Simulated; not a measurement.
`CCB(O)O[SiH3]` + H₂O → `OB(O)O[SiH3]` + ethane  (formal hydrolysis of a B–C bond)

Computed with an electronic-structure code on PBE0-D4/def2-TZVP structures; ΔE is electronic, products minus reactants. CCSD(T)/CBS adds triple-zeta CCSD(T) − MP2 to the extrapolated MP2 energy (def2 sets, frozen cores). This one scheme is used for every species. Functionals use def2-TZVPP. B3LYP here is the variant with VWN-RPA as its local correlation; programs differ in this. Each species was taken in one conformer, which may not be the lowest.

CCSD(T)/CBS gives -1.26 eV.

(1) Another level gave -1.33 eV. Which?
A. MP2/def2-TZVPP
B. HF/def2-TZVPP
C. PBE-D4/def2-TZVPP
D. B3LYP-D4/def2-TZVPP

Largest T1 diagnostic among the species: 0.012.

## Answers

(1) D. B3LYP-D4 -1.33, PBE-D4 -1.24, MP2/def2-TZVPP -1.29, HF/def2-TZVPP -1.56 eV.

The D4 term adds +0.09 eV with B3LYP and +0.05 eV with PBE0; it sums over pairs of atoms, weighted by their polarisabilities, and B3LYP, whose exchange is more repulsive, gets the larger term. From PBE to PBE0 (25 % exact exchange), in def2-TZVPP and without D4, ΔE moves by −0.03 eV.

CCSD(T)/CBS has its own doubt, a few kJ/mol and more with outer-core shells, so smaller differences from it don't rank the levels.

Wall times of runs on species here: CCSD(T)/def2-TZVPP single point (4 runs), 0.3 s to 2.1 min each. They ran on 2 to 4 threads of AMD EPYC 7R13 or Arm Neoverse V1 (where recorded), plus one NVIDIA H100 GPU for one of the runs. Some shared hosts and GPUs; development build.
